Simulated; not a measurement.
BF2, SMILES `F[B-]F` (charge -1, multiplicity 3).

Z-matrix (Å, degrees):
```
B
F 1 1.4002
F 1 1.4002 2 116.25
```
Charge -1, spin multiplicity 3. This triplet is an excited state; the ground state is a singlet, as in the isoelectronic CF2. With two electrons in two active orbitals the triplet is a single configuration, so each active orbital holds one electron and CASSCF equals ROHF.

Problem. Give the CASSCF energy and the corrected energy for frozen-core SC-NEVPT2@CASSCF(2e,2o)/aug-cc-pVTZ // B3LYP-D3(BJ)/def2-TZVPD.

Solution. 
- CASSCF energy: -223.6570 Ha
- corrected energy: -224.2554 Ha
